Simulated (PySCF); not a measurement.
C5H5BrO.
Atom-mapped SMILES: `[Br:1][C:2]1=[CH:3][O:4][CH:5]=[CH:6][CH2:7]1` (hydrogens: H8 on C3; H9 on C5; H10 on C6; H11, H12 on C7)

Method: PBE0-D3(BJ)/def2-SVP geometry optimisation, gas phase in PySCF 2.14.0; density fitting, grid level 1; the optimiser is geomeTRIC in internal coordinates, started from a GFN2-xTB structure.

Geometry at step 1:
```
atom  x, y, z in Å
Br1     2.4453    1.5342   -0.9288
C2      1.0518    0.4509   -0.2870
C3      1.2296   -0.8740   -0.2166
O4      0.2555   -1.7429    0.1526
C5     -0.9939   -1.2301    0.3130
C6     -1.2834    0.0720    0.2716
C7     -0.2444    1.1274    0.0353
H8      2.1755   -1.3732   -0.4324
H9     -1.7313   -2.0188    0.4724
H10    -2.3288    0.3695    0.3946
H11    -0.5380    1.7993   -0.7946
H12    -0.1306    1.7877    0.9186
```

Question: Give the atomic forces at this geometry.

Answer: 
| atom | Fx (eV/Å) | Fy (eV/Å) | Fz (eV/Å) |
| --- | --- | --- | --- |
| Br1 | 0.112 | 0.076 | 0.076 |
| C2 | -0.103 | -0.123 | -0.186 |
| C3 | 0.056 | 0.043 | 0.142 |
| O4 | 0.027 | -0.054 | -0.055 |
| C5 | -0.010 | 0.040 | 0.052 |
| C6 | -0.133 | -0.054 | -0.048 |
| C7 | -0.001 | 0.127 | 0.020 |
| H8 | -0.049 | -0.003 | -0.046 |
| H9 | 0.025 | 0.018 | 0.030 |
| H10 | 0.065 | -0.011 | 0.013 |
| H11 | -0.002 | -0.050 | 0.041 |
| H12 | 0.012 | -0.008 | -0.039 |

The largest, 0.25 eV/Å, acts on C2; the rms over all components is 0.070 eV/Å. The forces sum to zero within rounding, as they must for an isolated molecule in no field.

Question: Give the force on C2 in Eh/bohr and in nN.

Answer: 0.246 eV/Å ÷ 51.422 = 0.00478 Eh/bohr, and 0.246 eV/Å × 1.602 = 0.39 nN.

Question: How far is this geometry from the end of the optimisation?

Answer: 0.018 eV above it, and 0.095 Å rms away after alignment. The bonds farthest from their final lengths, with half the difference of the two atoms' forces along the bond (positive lengthens):

```
  bond  now (Å)  final (Å)  force along bond (eV/Å)
Br1–C2    1.878      1.883                    +0.09
 C6–C7    1.500      1.502                    +0.10
C7–H12    1.109      1.107                    -0.06
C6–H10    1.094      1.092                    -0.08
```

What follows is the cost of the whole optimisation. Hardware: one thread, Arm Neoverse V1 (aarch64), shared host. Cost: 59 s of wall time, 0.62 GiB resident at most.
